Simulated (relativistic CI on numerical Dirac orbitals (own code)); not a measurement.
# Electric-dipole transitions in Rg LXII

These numbers are calculated, not measured: Dirac-Coulomb-Breit CI, orbitals from a KLI potential per configuration, a model potential for QED, unscaled Slater integrals (own radial code, finite nucleus).

CI space (outside the closed core [Ar] 3d10): 4s2 4p6 4d10 4f4, 4s2 4p6 4d10 4f3 5s, 4s2 4p5 4d10 4f5, 4s2 4p6 4d10 4f2 5s2, 4s 4p6 4d10 4f5, 4s2 4p6 4d10 4f2 5s 5p, 4s2 4p6 4d10 4f3 5d, 4s2 4p6 4d9 4f3 5s2, 4s2 4p6 4d10 4f2 5p2, 4s2 4p6 4d10 4f3 6s. Levels of other configurations are missing.

```
λ vac (nm)                      Lower                            Upper   A (s⁻¹)        gf  Branching (%)
    1.4858  4s2 4p6 4d10 4f4 3H_4 [1]  4s2 4p6 4d10 4f3 5s 3F°_3 [177]  8.17e+04  1.89e-08            0.0
    1.4999  4s2 4p6 4d10 4f4 3F_2 [2]  4s2 4p6 4d10 4f3 5s 3F°_2 [176]  3.49e+05  5.88e-08            0.2
    1.5042  4s2 4p6 4d10 4f4 5I_4 [5]  4s2 4p6 4d10 4f3 5s 1F°_3 [189]  5.50e+04  1.31e-08            0.0
    1.5064  4s2 4p6 4d10 4f4 5I_4 [5]  4s2 4p6 4d10 4f3 5s 3F°_4 [188]  5.33e+04  1.63e-08            0.0
    1.5077  4s2 4p6 4d10 4f4 3H_4 [1]  4s2 4p6 4d10 4f3 5s 3G°_3 [175]  3.93e+05  9.38e-08            0.2
    1.5086  4s2 4p6 4d10 4f4 3H_4 [1]  4s2 4p6 4d10 4f3 5s 3F°_4 [174]  1.47e+05  4.52e-08            0.1
    1.5152  4s2 4p6 4d10 4f4 3H_4 [1]  4s2 4p6 4d10 4f3 5s 3G°_4 [173]  4.98e+04  1.54e-08            0.0
    1.5211  4s2 4p6 4d10 4f4 3H_4 [1]  4s2 4p6 4d10 4f3 5s 3D°_3 [171]  5.69e+04  1.38e-08            0.0
    1.5248  4s2 4p6 4d10 4f4 3H_4 [1]  4s2 4p6 4d10 4f3 5s 5D°_4 [170]  3.03e+04  9.52e-09            0.0
    1.5416  4s2 4p6 4d10 4f4 3F_2 [2]  4s2 4p6 4d10 4f3 5s 3F°_2 [169]  5.87e+04  1.05e-08            0.0
    1.5421  4s2 4p6 4d10 4f4 3F_2 [2]  4s2 4p6 4d10 4f3 5s 3F°_3 [168]  2.02e+05  5.04e-08            0.2
    1.5448  4s2 4p6 4d10 4f4 3F_2 [2]  4s2 4p6 4d10 4f3 5s 3D°_1 [167]  1.84e+05  1.98e-08            0.2
    1.5513  4s2 4p6 4d10 4f4 3F_2 [2]  4s2 4p6 4d10 4f3 5s 3P°_1 [161]  1.06e+05  1.15e-08            0.1
    1.5622  4s2 4p6 4d10 4f4 5I_4 [5]  4s2 4p6 4d10 4f3 5s 3F°_3 [177]  2.62e+05  6.70e-08            0.1
    1.5785  4s2 4p6 4d10 4f4 3P_0 [3]  4s2 4p6 4d10 4f3 5s 3D°_1 [167]  1.79e+05  2.00e-08            0.2
```

Terms are leading LS components. Brackets give the number of a level in order of energy, since labels repeat. The list gives strong lines, with weight on those to low levels, without lines whose two gauges differ by over a factor of 2.5, among the lowest 200 of 2929 levels, so that lines to higher ones, which can be the strongest, are missing. Levels whose partners in the same complex of configurations lie outside the list can be far off, and so can their lines. Rates are taken at the computed energies, electric ones in the length gauge.

At this charge energies of transitions that change n are usually good to better than 1 %, and those within a shell (Δn = 0) to a few per cent.

LS names give the leading component of a level, which can be under half, so a name can repeat, a term be missing and a line seem to break the LS rules.

Time and hardware: the calculation behind this took 4.6 s of wall time on one thread (processor not recorded).
